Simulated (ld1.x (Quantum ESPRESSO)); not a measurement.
Before and after: TM potential for Po (Z = 84)

ld1.x (Quantum ESPRESSO) 7.5 input, shortened:

```
&input
   title='Po', zed=84., rel=1, dft='PBE', iswitch=3,
   config='[Xe] 4f14 5d10 6s1 6p5'
 /
 &inputp
   pseudotype=2, tm=.true., lloc=-1, rcloc=1.90,
   nlcc=.true.
 /
3
6S  1  0   1.00   0.00  1.55  1.55  0.0
6P  2  1   5.00   0.00  2.00  2.00  0.0
5D  3  2  10.00   0.00  1.05  1.05  0.0
 &test
   configts(1)='5d10 6s1 6p5'
 /
```

Change: wave 6p (bound): rc 2.00 bohr becomes 6p (bound): rc 2.18 bohr.

Cutoffs: the cutoffs (Ry, on a coarse ladder) from which the occupation-weighted sum of valence levels, in a spherical-Bessel basis at the reference potential, stays within 10 and 1 mRy of its value at 400 Ry; they do not see the model core or the augmentation charge, which bear on the density cutoff. Errors are all-electron minus pseudo energies relative to the spin-unpolarised reference configuration.

Task: Predict the effect on cutoff, ghosts and configuration errors.

Result: The potential gets neither clearly harder nor softer (90 Ry and 160 Ry → 90 Ry and 160 Ry); both files keep a bound ghost (s); of the 7 tests that both files solve, the error grows in 5 and shrinks in 1 by more than 15 % and 0.3 meV (median size 14.0 → 16.7 meV).

```tsv
quantity	base	changed
cutoff, loose	90 Ry	90 Ry
cutoff, tight	160 Ry	160 Ry
bound ghosts	s	s
error for 5d10 6s2 6p4, meV [ΔE -11.46 eV]	-5.5	-8.1
error for 5d10 6s2 6p3, meV [ΔE -2.25 eV]	-14	-17
error for 5d10 6s2 6p2, meV [ΔE 14.75 eV]	-20	-24
error for 5d10 6s1 6p4, meV [ΔE 9.91 eV]	+1.3	+0.6
error for 5d10 6s2 6p1, meV [ΔE 40.26 eV]	-37	-44
error for 5d9 6s2 6p5, meV [ΔE 17.90 eV]	-188	-206
error for 5d10 6s2 6p3.5, meV [ΔE -7.77 eV]	-10	-13
```

 A true bound ghost makes a file unfit for plane-wave use even where its test errors are small: the radial tests pick states by their node count and pass the ghost by.

Of two timed runs behind this, the shorter took 1.8 s of wall time and the longer 2.5 s, on one thread (processor not recorded).
